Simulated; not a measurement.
Total energies of trans-Cr(H2O)2(hfac)2 (C10H6CrF12O6) from the program at PBE0-D4/def2-TZVP, gas phase (1 Eh = 27.2114 eV = 2625.5 kJ/mol). The reference geometry is relaxed at PBE-D4/def2-SVP.

| state | geometry | energy (Eh) |
| --- | --- | --- |
| charge 0 quintet | reference | -3077.45244 |
| charge 1 quartet | reference | -3077.17904 |
| free Cr atom (septet) | – | -1044.22558 |
| free O atom (triplet) | – | -75.01860 |
| free H atom (doublet) | – | -0.50104 |
| free C atom (triplet) | – | -37.80537 |
| free F atom (doublet) | – | -99.67617 |

Single mean-field runs in def2-TZVP are fitted with def2-universal-jkfit.

(1) Work out the vertical ionisation energy to the quartet.

(2) What is the binding energy per atom against free atoms?

(1) E(charge 1 quartet) − E(charge 0 quintet) = -3077.17904 − (-3077.45244) = 0.27340 Eh = 7.44 eV. For comparison, −ε of the highest occupied level of the spin that leaves is 5.95 eV at this level, 1.49 eV less.

(2) Atoms: 1 × (-1044.22558) + 6 × (-75.01860) + 6 × (-0.50104) + 10 × (-37.80537) + 12 × (-99.67617) = -3071.51116 Eh. Binding: -3071.51116 − (-3077.45244) = 5.94128 Eh = 161.67 eV, or 4.62 eV for each of 35 atoms (no zero-point energy, no counterpoise term).

 The singlet lies 2.47 eV above the quintet at this level but is left out (at the level of its geometry, an occupied level 0.38 eV above an empty one). The triplet lies 0.01 eV above the quintet at this level but is left out (⟨S²⟩ 2.56, where a pure state has 2.00).

Of two timed runs behind this (PBE0-D4/def2-TZVP single point; inputs of 35 atoms), the shorter took 20 s of wall time and the longer 39 s, on one NVIDIA H100 GPU, with 2 threads of AMD EPYC 7R13. Launch command: `dft run in.yaml --threads 2 --pin off --events-out ev --progress --plain --max-ram 32768MiB --backend cuda --devices 0, --max-vram 18GiB`. The hosts and some GPUs were shared, and the program was a development build.
